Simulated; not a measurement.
`C=N[SiH2]N` and `C=N[SiH2]NC` differ in one atom or group.

PBE0-D4/def2-TZVP geometries, multiplicity 1. Each molecule was computed in one conformer, which needn't be the lowest.

```json
{"property": "HOMO–LUMO gap (B3LYP/def2-TZVPP) / eV", "`C=N[SiH2]N`": "5.70"}
{"property": "HOMO energy (PBE/def2-TZVPP) / eV", "`C=N[SiH2]N`": "-5.56"}
{"property": "size of the dipole moment (B3LYP/def2-TZVPP) / D", "`C=N[SiH2]N`": "1.34"}
{"property": "HOMO–LUMO gap (PBE/def2-TZVPP) / eV", "`C=N[SiH2]N`": "3.64"}
{"property": "LUMO energy (PBE0/def2-TZVPP) / eV", "`C=N[SiH2]N`": "-0.80"}
{"property": "HOMO energy (B3LYP/def2-TZVPP) / eV", "`C=N[SiH2]N`": "-6.75"}
```

Give the same properties after the change, and the shifts. (An estimate is asked.)

The program gave:
| property | `C=N[SiH2]NC` | shift |
| --- | --- | --- |
| HOMO–LUMO gap (B3LYP/def2-TZVPP) / eV | 5.54 | -0.16 |
| HOMO energy (PBE/def2-TZVPP) / eV | -5.43 | 0.13 |
| size of the dipole moment (B3LYP/def2-TZVPP) / D | 1.18 | -0.16 |
| HOMO–LUMO gap (PBE/def2-TZVPP) / eV | 3.53 | -0.11 |
| LUMO energy (PBE0/def2-TZVPP) / eV | -0.78 | 0.02 |
| HOMO energy (B3LYP/def2-TZVPP) / eV | -6.58 | 0.17 |

Dipoles are sizes alone; their direction can turn.

B3LYP here is the variant with VWN-RPA as its local correlation; programs differ in this.

Positive LUMOs are unbound, so they and the gaps depend on the basis.

Wall times of runs on species here (10 to 13 atoms): PBE0-D4/def2-TZVPP single point (2 runs), 2.3 to 2.6 s each on 2 to 4 threads; PBE0-D4/def2-TZVP relaxation (2 runs), 33 to 37 s each on 2 to 4 threads; PBE0-D4/def2-TZVP vibrational analysis, 2.3 min on 2 threads. They ran on Arm Neoverse V2 or Intel Xeon Platinum 8488C. The hosts were shared, so the times are rough. The program was a development build.
